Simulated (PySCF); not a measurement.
Work out the structure from these simulated measurements.

Formula: C2H9AsSi.

| Quantity | Value |
| --- | --- |
| UV, strongest line | among the 10 lowest singlet transitions: S3 at 6.97 eV (178 nm, f = 0.188) [TDDFT wB97X-D/def2-SVPD] |
| XPS | Si2p3/2 106.6, C1s 290.4, C1s 290.6, Si1s 1846.3 eV [ΔSCF SCAN, pcX-2 on the ionised atom, pcseg-1 elsewhere, spin-free X2C, 2p3/2 from a spin–orbit splitting computed afterwards within the 2p shell] |
| 13C NMR | chemical shifts (computed TMS as zero) by class: 10.8 (1 C), 8.2 (1 C) ppm [GIAO HF/pcSseg-2] |
| Triplet | lowest triplet excitation (Tamm–Dancoff): 5.45 eV [TDA wB97X-D/def2-SVPD] |
| 1H NMR | chemical shifts (computed TMS as zero) by class: 3.70 (3 H), 3.13 (2 H), 1.36 (2 H), 0.57 (2 H) ppm [GIAO HF/pcSseg-2] |
| Rotational structure | rotational constants A, B, C: 18.525, 0.946, 0.928 GHz [PBE0-D3(BJ)/def2-SVP] |

Gas-phase values; electronic properties from PySCF, density fitting. Levels stand in brackets. Isolated species at its PBE0-D3(BJ)/def2-SVP geometry (one conformer only). Relativistic effects, spin–orbit coupling among them, are left out (core-ionisation runs apart) although an element past zinc is present. Each NMR value is the plain mean over a class of atoms that symmetry, rotation or inversion makes alike.

Question: What is the compound? Reason from the data.

Answer: Numbering: `[SiH3:1][CH2:2][CH2:3][AsH2:4]`. 2 carbons fall into 2 classes; from least to most shielded: chain CH2 carbon [C3] (10.8 ppm), sp3 carbon bound to silicon [C2] (8.2 ppm). Hydrogen classes from least to most shielded: 3 H on an SiH3 silicon, Si1 (3.70 ppm), 2 H on an arsenic bonded to C and 2 H, As4 (3.13 ppm), 2 H on a chain CH2 carbon, C3 (1.36 ppm, a mean of values up to 1.0 ppm apart in this geometry), 2 H on an sp3 carbon bound to silicon, C2 (0.57 ppm). The core levels belong to: Si2p3/2 106.6 eV, SiH3 silicon [Si1]; C1s 290.4 eV, sp3 carbon bound to silicon [C2]; C1s 290.6 eV, chain CH2 carbon [C3]; Si1s 1846.3 eV, SiH3 silicon [Si1]. No core level of As was computed. By its constants the optimised geometry is a nearly prolate symmetric top. Structure: `[SiH3]CC[AsH2]`. Computed isomers that give other values at the same levels: `CC[SiH2][AsH2]` (rotational constant A: 5.824 GHz; this holds for the one conformer computed); `CC[AsH][SiH3]` (rotational constant A: 3.981 GHz; this holds for the one conformer computed); `C[SiH2][AsH]C` (rotational constant A: 5.492 GHz; this holds for the one conformer computed). The assignments are read from this structure; whether some other isomer fits the data as well wasn't checked. NMR values of atoms bound to As lack the spin–orbit term that these neighbours bring.

The values belong to the conformer `[SiH3:1][CH2:2][CH2:3][AsH2:4]`: Si1–C2–C3–As4 179°, H–As4–C3–C2 73°, H–As4–C3–C2 166°.

Run times: 7 timed runs behind this (inputs of 13 atoms) needed 20 to 62 s of wall time each (median 25 s), on one thread of various AMD EPYC and Arm Neoverse processors. Of these: PBE0-D3(BJ)/def2-SVP geometry optimisation (4 runs), 20 to 58 s each; HF/pcSseg-2 NMR shielding, 25 s; TDDFT wB97X-D/def2-SVPD, 62 s. The times give a sense of scale, and aren't a controlled comparison. The hosts were shared, so the times are rough.
